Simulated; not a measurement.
Consider the ligand exchange at the Sn–N bond: `C[NH][SnH]([F])[O]C` + NH₃ → `C[O][SnH]([NH2])[F]` + CH₃NH₂.

Computed with an electronic-structure code on PBE0-D4/def2-TZVP structures; ΔE is electronic, products minus reactants. CBS: MP2 limit from def2 TZ/QZ plus the TZ coupled-cluster correction, frozen cores. This one scheme is used for every species. Functionals use def2-TZVPP. B3LYP here is the variant with VWN-RPA as its local correlation; programs differ in this. def2 core potentials past Kr. For Sn outer-core shells are correlated without core-valence functions, which leaves a few kJ/mol of doubt a bond. One conformer a species, not always the lowest.

`C[NH][SnH]([F])[O]C`:

Cartesian coordinates in Å:
```
C 2.127 0.276 -0.930
N 0.927 -0.480 -0.605
Sn 0.114 -0.381 1.217
F 0.483 1.449 1.676
O -1.807 -0.590 1.010
C -2.509 0.108 0.003
H 3.063 -0.204 -0.615
H 2.182 0.441 -2.011
H 2.080 1.257 -0.456
H 0.924 -1.399 -1.021
H 0.561 -1.346 2.538
H -2.727 1.137 0.309
H -3.458 -0.408 -0.168
H -1.960 0.141 -0.946
```

NH₃:

```xyz
4

N     0.027    0.274   -0.059
H    -0.743    0.100    0.575
H    -0.145   -0.275   -0.892
H     0.861   -0.099    0.376
```

`C[O][SnH]([NH2])[F]`:

```xyz
11

C    -0.454    0.634   -1.626
O     0.739    0.738   -0.884
Sn    1.040   -0.367    0.695
N    -0.449   -0.254    2.033
F     0.920   -2.198    0.126
H    -0.496   -0.298   -2.200
H    -0.490    1.471   -2.328
H    -1.351    0.687   -0.994
H     2.608   -0.043    1.233
H    -0.943    0.629    2.036
H    -1.124   -0.999    1.910
```

CH₃NH₂:

Z-matrix (Å, degrees):
```
C
N 1 1.453
H 1 1.092 2 109.4
H 1 1.100 2 115.4 3 -121.6
H 1 1.092 2 109.4 3 116.8
H 2 1.012 1 110.6 3 62.6
H 2 1.012 1 110.6 3 -179.3
```

Problem. Is it downhill or uphill in electronic energy at CCSD(T)/CBS, and by how much? (Best estimate.)

Solution. Computed: Nearly level: ΔE = +0.1 kJ/mol.

Problem. What do these levels give: PBE0-D4, B3LYP-D4, ωB97X-V, ωB97M-V, PBE0, CCSD/CBS(def2)? (Estimate.)

Solution. Computed: PBE0-D4 -3.6, B3LYP-D4 -2.4, ωB97X-V -3.8, ωB97M-V -3.8, PBE0 -6.6, CCSD/CBS(def2) -1.1 kJ/mol.

Largest T1 diagnostic among the species: 0.014.

In def2-TZVPP, CCSD(T) changes the Hartree–Fock value by +8.3 kJ/mol (the triples alone add +1.2 kJ/mol) and MP2 changes it by +9.3 kJ/mol. The D4 term adds +5.2 kJ/mol with B3LYP and +3.0 kJ/mol with PBE0; it sums over pairs of atoms, weighted by their polarisabilities, and B3LYP, whose exchange is more repulsive, gets the larger term.

Wall-clock times of runs on species here (4 to 14 atoms): PBE0-D4/def2-TZVPP single point (4 runs), 0.46 to 2.5 s each on 2 to 4 threads, plus one NVIDIA H100 GPU for one of the runs; wB97X-V/def2-TZVPP single point (4 runs), 1.9 to 4 s each on 2 to 4 threads, plus one NVIDIA H100 GPU for one of the runs; CCSD(T)/def2-TZVPP single point (4 runs), 1.6 to 81 s each on 2 to 4 threads, plus one NVIDIA H100 GPU for one of the runs; PBE0-D4/def2-TZVP vibrational analysis (3 runs), 7.5 to 95 s each on 2 to 4 threads. They ran on AMD EPYC 7R13 or Intel Xeon 6975P-C (where recorded). Some hosts and some GPUs were shared, and the program was a development build.
